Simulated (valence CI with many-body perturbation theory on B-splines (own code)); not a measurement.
# Rf88+: electric-dipole lines

Level of theory: relativistic CI+MBPT: six valence electrons over a frozen Dirac-Fock core [Ne], radial functions for each j: 9 s, 9 p, 8 d, 6 f, 3 g, 1 h, with the one-electron correlation potential Σ1, the two-electron term Σ2, the three-electron term Σ3, Breit, model QED; selected CI, second order for the rest, scaled by the run's own slope (own B-spline code, finite nucleus).

The last digits are not significant, and no measured levels were compared; by estimate large intervals hold to a few tenths of a per cent, small ones and those within an open d or f shell to about a per cent. Among the levels kept, up to 1400 cm⁻¹ of a level comes from second order outside the variational space, and about a tenth of that is noise between levels of different J, which matters for small intervals.

Lines 151 to 185 of 185 in falling wavelength, among levels below 201.20 Ry, chosen from the strongest by gf and those to the six lowest levels. Wavelengths and rates use the calculated energies. Electric multipoles are in the length gauge with retardation, E1 and E2 with the static RPA response of the core. Weak lines are less certain than strong ones. Lines between different terms over intervals too small for the method are left out, as are lines whose strength nearly cancels. The highest levels of a list are the least certain.

Levels are named by their leading jj configuration (3d3/2^4 stands for four electrons in 3d with j = 3/2), which in mixed levels can hold well under half, so a name can repeat and another be missing. Letters in brackets count levels of one name in rising energy.

```csv
λ vac (Å),Upper,Lower,A (s⁻¹),log gf,Branch %
5.420,(3s^2 3p1/2 3p3/2^2 3d3/2) J=1 [a],(3s^2 3p1/2^2 3p3/2^2) J=2,3.98e+12,-1.28,65.1
5.415,(3s 3p1/2^2 3p3/2^2 3d3/2) J=1 [b],(3s^2 3p1/2^2 3p3/2 3d3/2) J=2,1.32e+13,-0.76,92.2
5.411,(3s^2 3p1/2 3p3/2 3d3/2^2) J=1,(3s^2 3p1/2^2 3p3/2 3d3/2) J=0,1.61e+12,-1.67,23.2
5.410,(3s^2 3p1/2 3p3/2 3d3/2^2) J=1,(3s^2 3p1/2^2 3p3/2 3d3/2) J=1,4.72e+11,-2.21,6.8
5.406,(3s 3p1/2^2 3p3/2^2 3d3/2) J=0,(3s^2 3p1/2^2 3p3/2 3d3/2) J=1,1.64e+13,-1.14,98.3
5.405,(3s^2 3p1/2 3p3/2 3d3/2^2) J=2,(3s^2 3p1/2^2 3p3/2 3d3/2) J=2,3.16e+12,-1.16,63.8
5.404,(3s^2 3p1/2 3p3/2 3d3/2^2) J=3 [a],(3s^2 3p1/2^2 3p3/2 3d3/2) J=3,1.05e+13,-0.49,68.8
5.391,(3s^2 3p1/2 3p3/2^2 3d3/2) J=2 [a],(3s^2 3p1/2^2 3p3/2^2) J=2,1.20e+11,-2.58,60.8
5.377,(3s 3p1/2^2 3p3/2^2 3d3/2) J=2 [b],(3s^2 3p1/2^2 3p3/2 3d3/2) J=1,8.55e+11,-1.73,4.6
5.376,(3s^2 3p1/2 3p3/2 3d3/2^2) J=1,(3s^2 3p1/2^2 3p3/2 3d3/2) J=2,4.70e+12,-1.21,67.7
5.375,(3s 3p1/2^2 3p3/2^2 3d3/2) J=2 [b],(3s^2 3p1/2^2 3p3/2 3d3/2) J=3,1.70e+13,-0.43,92.2
5.372,(3s^2 3p1/2 3p3/2 3d3/2^2) J=3 [a],(3s^2 3p1/2^2 3p3/2 3d3/2) J=2,4.56e+12,-0.86,29.9
5.366,(3s^2 3p1/2 3p3/2^2 3d3/2) J=3 [a],(3s^2 3p1/2^2 3p3/2^2) J=2,9.85e+11,-1.53,93.7
5.360,(3s^2 3p1/2 3p3/2^2 3d3/2) J=1 [b],(3s^2 3p1/2^2 3p3/2^2) J=2,7.02e+12,-1.04,56.2
5.348,(3s^2 3p1/2 3p3/2 3d3/2^2) J=4,(3s^2 3p1/2^2 3p3/2 3d3/2) J=3,2.38e+13,-0.04,99.8
5.347,(3s^2 3p1/2 3p3/2 3d3/2^2) J=3 [b],(3s^2 3p1/2^2 3p3/2 3d3/2) J=3,8.98e+12,-0.57,14.6
5.343,(3s 3p1/2^2 3p3/2^2 3d3/2) J=2 [b],(3s^2 3p1/2^2 3p3/2 3d3/2) J=2,3.17e+11,-2.17,1.7
5.318,(3s 3p1/2^2 3p3/2^2 3d3/2) J=1 [c],(3s^2 3p1/2^2 3p3/2 3d3/2) J=0,4.08e+13,-0.29,53.5
5.316,(3s 3p1/2^2 3p3/2^2 3d3/2) J=1 [c],(3s^2 3p1/2^2 3p3/2 3d3/2) J=1,3.29e+13,-0.38,43.2
5.316,(3s^2 3p1/2 3p3/2 3d3/2^2) J=3 [b],(3s^2 3p1/2^2 3p3/2 3d3/2) J=2,5.24e+13,0.19,85.2
5.302,(3s 3p1/2^2 3p3/2^2 3d3/2) J=2 [c],(3s^2 3p1/2^2 3p3/2 3d3/2) J=1,5.25e+13,0.04,51.0
5.300,(3s 3p1/2^2 3p3/2^2 3d3/2) J=2 [c],(3s^2 3p1/2^2 3p3/2 3d3/2) J=3,6.54e+11,-1.86,0.6
5.290,(3s^2 3p1/2 3p3/2^2 3d3/2) J=2 [b],(3s^2 3p1/2^2 3p3/2^2) J=2,3.59e+12,-1.12,98.6
5.284,(3s 3p1/2^2 3p3/2^2 3d3/2) J=1 [c],(3s^2 3p1/2^2 3p3/2 3d3/2) J=2,2.43e+12,-1.51,3.2
5.269,(3s 3p1/2^2 3p3/2^2 3d3/2) J=2 [c],(3s^2 3p1/2^2 3p3/2 3d3/2) J=2,4.95e+13,0.01,48.2
5.244,(3s^2 3p1/2 3p3/2^2 3d3/2) J=1 [c],(3s^2 3p1/2^2 3p3/2^2) J=0,1.21e+13,-0.83,14.3
5.238,(3s^2 3p1/2 3p3/2^2 3d3/2) J=3 [b],(3s^2 3p1/2^2 3p3/2^2) J=2,6.39e+13,0.26,99.9
5.199,(3s^2 3p1/2 3p3/2^2 3d3/2) J=2 [c],(3s^2 3p1/2^2 3p3/2^2) J=2,1.07e+14,0.33,100.0
5.192,(3s^2 3p1/2 3p3/2^2 3d3/2) J=1 [d],(3s^2 3p1/2^2 3p3/2^2) J=0,8.76e+13,0.03,50.2
5.176,(3s^2 3p1/2 3p3/2^2 3d3/2) J=1 [c],(3s^2 3p1/2^2 3p3/2^2) J=2,7.23e+13,-0.06,85.6
5.126,(3s^2 3p1/2 3p3/2^2 3d3/2) J=1 [d],(3s^2 3p1/2^2 3p3/2^2) J=2,8.69e+13,0.01,49.8
4.627,(3s^2 3p1/2 3p3/2^2 3d5/2) J=1,(3s^2 3p1/2^2 3p3/2^2) J=0,6.56e+10,-3.20,6.4
4.619,(3s^2 3p1/2 3p3/2^2 3d5/2) J=3,(3s^2 3p1/2^2 3p3/2^2) J=2,1.01e+10,-3.65,13.7
4.574,(3s^2 3p1/2 3p3/2^2 3d5/2) J=1,(3s^2 3p1/2^2 3p3/2^2) J=2,1.38e+10,-3.89,1.3
4.531,(3s^2 3p1/2 3p3/2^2 3d5/2) J=2,(3s^2 3p1/2^2 3p3/2^2) J=2,3.59e+08,-5.26,0.2
```

Timing: the calculation behind this took 7.5 min of wall time on one thread of Intel Xeon at 2.3 GHz. The host was shared with other jobs, which can slow a run.
